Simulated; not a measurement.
Results of a calculation; reference values are marked as such.
Orbital eigenvalues (eV) of the francium ion Fr+, [Rn], at several levels of relativity; Dirac values are averaged over j with weights 2j + 1. Spin-unpolarised spherical Kohn-Sham, LDA (Slater exchange, Perdew-Wang correlation), point nucleus unless stated (finite: rms radius 5.6951 fm), a radial shooting solver on a logarithmic mesh with Libxc functionals. A level marked "c x" has the speed of light scaled by that factor and shares open shells by 2j + 1; other Dirac levels either fill j = l - 1/2 first or share by 2j + 1.

shell  non-rel.  scalar-rel.  Dirac, 2j+1 shares  Dirac, 2j+1 shares, finite nucleus  change of magnitude, last against first (%)
3s      -3759.0      -4578.5             -4563.3                             -4559.2                                       +21.29
3p      -3504.5      -3770.4             -3809.6                             -3809.7                                        +8.71
3d      -3027.7      -3009.3             -2999.5                             -2999.7                                        -0.92
4s      -899.09      -1110.9             -1106.9                             -1105.8                                       +22.99
4p      -784.45      -846.50             -856.78                             -856.80                                        +9.22
4d      -571.23      -560.53             -558.46                             -558.51                                        -2.23
4f      -278.39      -249.87             -248.56                             -248.60                                       -10.70
5s      -182.02      -227.30             -226.25                             -226.00                                       +24.16
5p      -140.22      -148.94             -151.16                             -151.17                                        +7.81
5d      -69.130      -63.073             -62.665                             -62.680                                        -9.33
6s      -27.764      -34.049             -33.826                             -33.786                                       +21.69
6p      -17.492      -17.607             -17.917                             -17.919                                        +2.44

Run times: 4 timed runs behind this took 0.13 to 0.2 s of wall time each, on one thread (processor not recorded).
